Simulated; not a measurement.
The gold ion Au24+, 55 electrons, occupied as [Kr] 4d10 4f7 5p2 (not the ground configuration). Calculated with a radial shooting solver on a logarithmic mesh with Libxc functionals: Dirac Kohn-Sham, XLYP, spin-unpolarised, spherical densities, point nucleus; open shells fill j = l - 1/2 first.

Normalised radial functions P(r) = r R(r) (large component), r in bohr:

| r | 4f7/2 | 5p1/2 |
|---|---|---|
| 0.00108 | 0.0000 | 0.0142 |
| 0.001598 | 0.0000 | 0.0214 |
| 0.002384 | 0.0000 | 0.0334 |
| 0.003528 | 0.0000 | 0.0526 |
| 0.005221 | 0.0000 | 0.0842 |
| 0.007788 | 0.0001 | 0.1359 |
| 0.01153 | 0.0002 | 0.2122 |
| 0.0172 | 0.0011 | 0.3137 |
| 0.02545 | 0.0044 | 0.4057 |
| 0.03766 | 0.0166 | 0.4056 |
| 0.05618 | 0.0591 | 0.1798 |
| 0.08315 | 0.1803 | -0.2781 |
| 0.1231 | 0.4642 | -0.5958 |
| 0.1836 | 0.9670 | -0.1429 |
| 0.2717 | 1.4809 | 0.7412 |
| 0.4053 | 1.5635 | 0.4520 |
| 0.5998 | 1.0233 | -0.9887 |
| 0.8877 | 0.3505 | -1.2742 |
| 1.324 | 0.0430 | -0.3878 |
| 1.96 | 0.0012 | -0.0256 |

4f7/2: eigenvalue -761.31 eV, 0 radial nodes, <r> = 0.425 bohr, 90 % of the charge inside 0.650 bohr. 5p1/2: eigenvalue -628.39 eV, 3 radial nodes at r = 0.0666, 0.195, 0.461 bohr, <r> = 0.783 bohr, 90 % of the charge inside 1.10 bohr.

The calculation behind this took 0.19 s on one thread (processor not recorded).
